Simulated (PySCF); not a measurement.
Isomers of C4H9FO2S, one GFN2-xTB conformer each. Single-point energies are computed at PBE0/pcSseg-1 (PySCF, gas phase, no added dispersion term), electronic only.

```
               SMILES  GFN2-xTB relative energy (kJ/mol)
 C[C@H](F)CS(C)(=O)=O                               11.0
CCS(=O)(=O)[C@@H](C)F                               16.2
   CC(C)(F)S(C)(=O)=O                                0.0
```

Conformers: `[CH3:1][C@H:2]([F:3])[CH2:4][S:5]([CH3:6])(=[O:7])=[O:8]` with C1–C2–C4–S5 -166°, C2–C4–S5–C6 -76°; `[CH3:1][CH2:2][S:3](=[O:4])(=[O:5])[C@@H:6]([CH3:7])[F:8]` with C1–C2–S3–O4 64°, C2–S3–C6–C7 -158°; `[CH3:1][C:2]([CH3:3])([F:4])[S:5]([CH3:6])(=[O:7])=[O:8]` with C1–C2–S5–C6 161°.

What does PBE0/pcSseg-1 give for the same structures?

```json
{"SMILES": "C[C@H](F)CS(C)(=O)=O", "PBE0/pcSseg-1 E (Eh)": "-805.62654", "PBE0/pcSseg-1 (kJ/mol)": "0.0", "GFN2-xTB (kJ/mol)": "11.0", "point group": "C1"}
{"SMILES": "CC(C)(F)S(C)(=O)=O", "PBE0/pcSseg-1 E (Eh)": "-805.62633", "PBE0/pcSseg-1 (kJ/mol)": "0.6", "GFN2-xTB (kJ/mol)": "0.0", "point group": "C1"}
{"SMILES": "CCS(=O)(=O)[C@@H](C)F", "PBE0/pcSseg-1 E (Eh)": "-805.62027", "PBE0/pcSseg-1 (kJ/mol)": "16.5", "GFN2-xTB (kJ/mol)": "16.2", "point group": "C1"}
```

GFN2-xTB puts CC(C)(F)S(C)(=O)=O lowest instead; measured from each level's own lowest isomer, the values differ by up to 11.0 kJ/mol (C[C@H](F)CS(C)(=O)=O: 11.0 against 0.0). Neighbours about 10 kJ/mol apart or less (C[C@H](F)CS(C)(=O)=O and CC(C)(F)S(C)(=O)=O) can change places with a better method, another conformer or zero-point energy.

Which frontier levels, dipoles and rotational constants go with these structures?

| SMILES | HOMO (eV, PBE0/pcSseg-1) | LUMO (eV) | dipole (D) | A, B, C (MHz) |
| --- | --- | --- | --- | --- |
| C[C@H](F)CS(C)(=O)=O | -8.29 | 0.98 | 3.79 | 3104, 1127, 1018 |
| CC(C)(F)S(C)(=O)=O | -8.18 | 0.86 | 3.58 | 2342, 1549, 1500 |
| CCS(=O)(=O)[C@@H](C)F | -8.21 | 0.84 | 3.02 | 2814, 1337, 1137 |

Cost: 3 timed runs behind this (PBE0/pcSseg-1 NMR shielding; inputs of 17 atoms) needed 27 to 28 s of wall time each, on one thread of Arm Neoverse V2 (where recorded). Some hosts were shared with other jobs.
